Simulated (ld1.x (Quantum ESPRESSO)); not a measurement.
# Before and after: TM potential for Ra (Z = 88)

- Element: radium (Ra)
- Generator: ld1.x (Quantum ESPRESSO) 7.5
- Type: norm-conserving Troullier–Martins (Kleinman–Bylander form)
- Functional: PBE
- Relativity: scalar-relativistic
- Frozen core: [Rn]
- Valence charge: 2
- Reference configuration: 6d1 7s1 7p0
- Partial waves: 7p (bound, empty): rc 3.40 bohr; 6d (bound): rc 4.20 bohr; 7s (bound): rc 3.05 bohr
- Local potential: the s channel
- Core correction: a·sin(br)/r model core inside 1.85 bohr

Change: wave 7s (bound): rc 3.05 bohr becomes 7s (bound): rc 3.12 bohr.

Cutoffs: the cutoffs (Ry, on a coarse ladder) from which the occupation-weighted sum of valence levels, in a spherical-Bessel basis at the reference potential, stays within 10 and 1 mRy of its value at 400 Ry; they do not see the model core or the augmentation charge, which bear on the density cutoff. Errors are all-electron minus pseudo energies relative to the spin-unpolarised reference configuration.

Task: Predict the effect on cutoff, ghosts and configuration errors.

Result: Both files are so soft that the ladder of cutoffs tells neither apart; both files keep a bound ghost (p); of the 7 tests that both files solve, the error grows in 2 and shrinks in 0 by more than 15 % and 0.3 meV (median size 18.9 → 23.1 meV).

| quantity | base | changed |
| --- | --- | --- |
| cutoff, loose | 6 Ry | 6 Ry |
| cutoff, tight | 12 Ry | 12 Ry |
| bound ghosts | p | p |
| error for 6d0 7s2 7p0, meV [ΔE -1.98 eV] | -5.3 | -6.0 |
| error for 6d0 7s1 7p0, meV [ΔE 3.46 eV] | -19 | -24 |
| error for 6d0 7s1.5 7p0, meV [ΔE 0.19 eV] | -7.5 | -9.4 |
| error for 6d0 7s0 7p1, meV [ΔE 6.52 eV] | -79 | -78 |
| error for 6d0 7s1 7p1, meV [ΔE 0.36 eV] | -22 | -23 |
| error for 6d0 7s0 7p2, meV [ΔE 2.83 eV] | -71 | -71 |
| error for 6d0.5 7s1.5 7p0, meV [ΔE -0.99 eV] | -0.6 | -0.7 |
| s: phases at 4.56 bohr within 0.05 rad from the reference energy up to (Ry; the scan ends near 5) | 0.2 | 0.3 |
| p: phases at 4.56 bohr within 0.05 rad from the reference energy up to (Ry; the scan ends near 5) | 0.2 | 0.2 |
| d: phases at 4.56 bohr within 0.05 rad from the reference energy up to (Ry; the scan ends near 5) | 0.9 | 0.9 |

Base: The cutoffs count occupied waves only; the empty 7p level needs 21 Ry at the loose tolerance. Changed file: The cutoffs count occupied waves only; the empty 7p level needs 21 Ry at the loose tolerance. A true bound ghost makes a file unfit for plane-wave use even where its test errors are small: the radial tests pick states by their node count and pass the ghost by.

Two timed runs behind this needed 2.1 s of wall time each, on one thread (processor not recorded).
